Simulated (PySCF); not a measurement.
Compound: C4H12O2Si2.
Numbering: `[SiH3:1][O:2][C@H:3]1[CH2:4][O:5][CH2:6][CH2:7][SiH2:8]1` (hydrogens: H9, H10, H11 on Si1; H12 on C3; H13, H14 on C4; H15, H16 on C6; H17, H18 on C7; H19, H20 on Si8)

Computed with PySCF at PBE0/pcSseg-1 and CAM-B3LYP/def2-SVPD, non-relativistic, on one gas-phase PBE0-D3(BJ)/def2-SVP geometry that isn't relaxed in the solvent. The solvent is an IEF-PCM continuum (van der Waals radii × 1.2). The model holds no explicit solvent molecules, cavitation or dispersion.

Gas phase at PBE0/pcSseg-1: HOMO -7.17 eV, LUMO 0.16 eV, dipole 1.19 D.

Problem. What does the continuum do to the energy, the frontier levels and the dipole at PBE0/pcSseg-1 in acetonitrile?

Solution. 
| solvent | ε | E(solvent) − E(gas) (kcal/mol) | polarisation term (kcal/mol) | distortion of the solute (kcal/mol) | HOMO (eV) | LUMO (eV) | dipole (D) |
| --- | --- | --- | --- | --- | --- | --- | --- |
| acetonitrile | 35.69 | -3.72 | -4.13 | 0.41 | -7.13 | 0.26 | 1.59 |

The polarisation term is half the interaction of the solute with the surface charges that it induces; the rest is the cost of distorting the solute's density. The sum is the electrostatic part of solvation alone.

Problem. Which radius a makes the point-dipole formula ΔE = −[(ε − 1)/(2ε + 1)]·μ²/a³ give the value in acetonitrile, with the gas-phase dipole?

Solution. μ = 0.468 au and |ΔE| = 0.00593 Eh give a = 1.38 Å; the farthest nucleus lies 4.44 Å from the centroid of the nuclei, so such a sphere wouldn't even hold the nuclei. The formula assumes a rigid point dipole at the centre of a sphere.

Problem. Which IAO charges (PBE0/pcSseg-1) respond most in acetonitrile (means over atoms taken as equivalent)?

Solution. 
```
atoms          environment  gas (e)  solvent (e)  change
   O5  cyclic ether oxygen   -0.394       -0.412  -0.018
   O2   silyl ether oxygen   -0.635       -0.647  -0.012
  H17   methylene hydrogen   +0.151       +0.160  +0.009
  H12     methine hydrogen   +0.121       +0.130  +0.009
  H16   methylene hydrogen   +0.111       +0.120  +0.009
  H20        Si–H hydrogen   -0.118       -0.125  -0.007
```

Problem. Which Mayer bond orders change most in acetonitrile?

Solution. 
```csv
bond,length (Å),gas,solvent,change
O5–C6,1.405,0.931,0.917,-0.014
O2–C3,1.413,0.841,0.829,-0.012
C7–Si8,1.889,0.906,0.914,+0.008
Si1–O2,1.666,0.936,0.930,-0.006
C6–C7,1.530,1.023,1.029,+0.006
Si8–H20,1.496,0.964,0.959,-0.005
C7–H17,1.102,0.942,0.937,-0.005
C4–O5,1.399,0.936,0.932,-0.004
```

Problem. How do the nuclear quadrupole coupling constants eQVzz/h respond in acetonitrile?

Solution. 
```csv
nucleus,Q (barn),gas (MHz),solvent (MHz),η gas,η solvent
17O at O2,-0.0256,-10.44,-10.34,0.49,0.49
17O at O5,-0.0256,-12.10,-11.94,0.91,0.91
```

Gas phase at CAM-B3LYP/def2-SVPD: HOMO -8.59 eV, LUMO 0.94 eV, dipole 1.22 D.

Problem. What does the continuum do to the energy, the frontier levels and the dipole at CAM-B3LYP/def2-SVPD in acetonitrile?

Solution. 
| solvent | ε | E(solvent) − E(gas) (kcal/mol) | polarisation term (kcal/mol) | distortion of the solute (kcal/mol) | HOMO (eV) | LUMO (eV) | dipole (D) |
| --- | --- | --- | --- | --- | --- | --- | --- |
| acetonitrile | 35.69 | -3.86 | -4.41 | 0.55 | -8.53 | 1.04 | 1.68 |

Problem. How does the static polarisability (CAM-B3LYP/def2-SVPD, frozen core, with the continuum's full static response) change?

Solution. 
| medium | isotropic (au) | principal values (au) | ⟨r²⟩ of the electrons (bohr²) |
| --- | --- | --- | --- |
| gas | 106.2 | 91.9, 103.5, 123.2 | 1717.5 |
| acetonitrile | 142.9 | 132.8, 142.4, 153.4 | 1717.0 |

The isotropic value in acetonitrile is 1.35 times the gas-phase one; no cavity-field correction is applied. ⟨r²⟩ is taken about the centre of nuclear charge.

Wall time of the runs with 20 atoms in the input: PBE0/pcSseg-1 NMR shielding (2 runs), 78 to 91 s each; TDDFT CAM-B3LYP/def2-SVPD (2 runs), 2.4 to 9.9 min each. They ran on one thread of Arm Neoverse N1. Each time covers all that its run computed. The hosts were shared with other jobs, which can slow a run.
